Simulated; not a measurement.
All-electron atom: Np4+ in [Rn] 5f3. All-electron calculation, Dirac Kohn-Sham, BP86, spin-unpolarised, spherical densities, finite nucleus; open shells fill j = l - 1/2 first; Fermi nuclear charge, rms radius 5.7436 fm. Program: a radial shooting solver on a logarithmic mesh with Libxc functionals.

Radial electron density D(r) = 4 pi r^2 rho(r):

r (bohr),D(r) (e/bohr)
0.0009677,23.29
0.001127,28.33
0.001301,33.94
0.001502,40.44
0.001749,48.34
0.00202,56.82
0.002333,66.27
0.002694,76.58
0.003137,88.21
0.003622,99.61
0.004183,110.9
0.00487,122.2
0.005624,131.6
0.006496,138.9
0.007562,143.8
0.008733,145.2
0.01009,143.5
0.01174,139.0
0.01356,133.5
0.01566,128.8
0.01823,127.1
0.02105,130.7
0.02432,140.0
0.02831,154.3
0.03269,168.6
0.03776,178.5
0.04395,179.8
0.05076,171.4
0.05862,158.0
0.0677,147.5
0.07882,147.5
0.09102,158.7
0.1051,172.1
0.1224,174.4
0.1413,158.3
0.1632,131.9
0.19,111.3
0.2195,110.4
0.2534,121.6
0.295,126.8
0.3407,113.1
0.3935,86.03
0.4581,59.45
0.5291,45.94
0.611,41.39
0.7113,37.84
0.8215,31.50
0.9487,23.82
1.104,17.34
1.276,13.45
1.473,10.61
1.701,7.828
1.981,4.887
2.287,2.597
2.642,1.118
3.075,0.3544
3.552,0.09083
4.102,0.01757
4.775,0.002216
5.514,0.0002156

D(r) has 4 maxima, at r = 0.00866, 0.0416, 0.116, 0.286 bohr, and minima at 0.0178, 0.0733, 0.206 bohr, inside which lie 2.08, 10.93, 30.25 electrons.

Time and hardware: the run behind this took 0.22 s (wall time) on one thread of Intel Xeon Platinum 8488C. The host was shared, so the time is rough.
